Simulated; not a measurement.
Harmonic frequencies (cm⁻¹) at PBE0-D4/def2-TZVP from the program: 77, 94, 121, 150, 203, 354, 455, 484, 502, 551, 694, 759, 782, 874, 932, 933, 2222, 2229, 2238, 2243, 2704.

Each molecule was computed in one conformer, which needn't be the lowest.

Problem. Which molecule is it?
A. `O=CCS`
B. `[SiH3][SiH](S)Br`
C. `[SiH3]C1=C(Cl)B1`
D. `OB1OC1Cl`

Solution. B.

Wall-clock times of runs on species here: PBE0-D4/def2-TZVP vibrational analysis (4 runs), 46 s to 7.6 min each. They ran on 2 to 4 threads of various Arm Neoverse and Intel Xeon processors (where recorded). Some shared hosts; development build.
